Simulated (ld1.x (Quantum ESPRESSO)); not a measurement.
## U: what ld1.x (Quantum ESPRESSO) 7.5 does with a changed input

Command:

```bash
ld1.x < U.in > U.out
```

Input:

```
&input
   title='U', zed=92., rel=1, dft='PBESOL', iswitch=3,
   config='[Rn] 5f3 6d1 7s1.75 7p0',
   nld=4, rlderiv=4.40, eminld=-6.0, emaxld=5.0, deld=0.02
 /
 &inputp
   pseudotype=3, tm=.true., lloc=-1, rcloc=3.85,
   nlcc=.true., rcore=1.30,
   which_augfun='PSQ', rmatch_augfun=1.20,
   file_pseudopw='U.UPF', file_wfcaegen='ae.wfc', file_wfcncgen='nc.wfc', file_beta='beta', file_chi='chi', file_wfcusgen='us.wfc'
 /
8
6S  1  0   2.00   0.00  2.15  2.35  0.0
7S  2  0   1.75   0.00  2.15  2.35  0.0
6P  2  1   6.00   0.00  2.40  2.80  0.0
7P  4  1   0.00   0.00  2.40  2.80  0.0
6D  3  2   1.00   0.00  3.35  4.05  0.0
6D  3  2   0.00   2.40  3.35  4.05  0.0
5F  4  3   3.00   0.00  1.10  1.50  0.0
5F  4  3   0.00   2.55  1.10  1.50  0.0
 &test
   configts(1)='5f3 6s2 6p6 6d1 7s1.75 7p0'
 /
```

This is an input that runs to its end, with one change: pseudo principal number of 7P raised by one.

Q: How does the run end?

A: The program runs through. The occupied levels of the test differ from the all-electron ones by at most 0.00003 Ry (unchanged input: 0.00003 Ry).

```

     Etot =  -55944.366139 Ry,  -27972.183070 Ha, -761161.877650 eV
     Etotps =  -114.728011 Ry,     -57.364005 Ha,   -1560.954106 eV

     Ekin =      41.931421 Ry,      20.965710 Ha,     570.506040 eV
     Encl =    -179.067965 Ry,     -89.533983 Ha,   -2436.343783 eV
     Ehrt =      85.992750 Ry,      42.996375 Ha,    1169.990974 eV
     Ecxc =     -26.424291 Ry,     -13.212146 Ha,    -359.520801 eV
     (Ecc =     -11.185562 Ry,      -5.592781 Ha,    -152.187322 eV)
     Epseu=     -37.159925 Ry,     -18.579963 Ha,    -505.586536 eV

     ---------------------- End of pseudopotential test ----------------------
```

Timing: of two timed runs behind this, the shorter needed 1.4 s of wall time and the longer 3.2 s, on one thread (processor not recorded).
